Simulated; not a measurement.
All-electron atom: Cf in [Rn] 5f10 7s2. Calculated with a radial shooting solver on a logarithmic mesh with Libxc functionals: scalar-relativistic Kohn-Sham, LDA (Slater exchange, VWN5 correlation), spin-polarised, spherical densities, point nucleus; open shells are filled with parallel spins first (spin-orbit coupling, left out, can overturn this in heavy ions); hard spherical wall at 2 bohr.

Normalised radial functions P(r) = r R(r), r in bohr:

r           5f up    7s up
0.002175   0.0000   0.1684
0.002809   0.0000   0.1839
0.003658   0.0000   0.1948
0.004763   0.0000   0.1964
0.006202   0.0000   0.1831
0.008076   0.0001   0.1486
0.01043    0.0002   0.0897
0.01358    0.0006   0.0010
0.01769    0.0015  -0.1091
0.02303    0.0038  -0.2186
0.02999    0.0090  -0.2864
0.03905    0.0207  -0.2599
0.05045    0.0441  -0.1094
0.06569    0.0901   0.1466
0.08553    0.1695   0.3708
0.1114     0.2872   0.3589
0.145      0.4260   0.0135
0.1888     0.5296  -0.4389
0.2439     0.5116  -0.5147
0.3176     0.2957   0.0187
0.4136    -0.1139   0.6779
0.5386    -0.5931   0.5783
0.7013    -0.9547  -0.3905
0.9132    -1.0784  -1.0442
1.18      -0.9719  -0.2380
1.536     -0.6382   1.1391
2         0.0000   0.0000

5f up: eigenvalue 66.581 eV, 1 radial node at r = 0.388 bohr, <r> = 1.01 bohr, 90 % of the charge inside 1.46 bohr. 7s up: eigenvalue 200.25 eV, 6 radial nodes at r = 0.0136, 0.0569, 0.146, 0.316, 0.638, 1.23 bohr, <r> = 1.23 bohr, 90 % of the charge inside 1.75 bohr.

The calculation behind this needed 0.43 s (wall time) on one thread (processor not recorded).
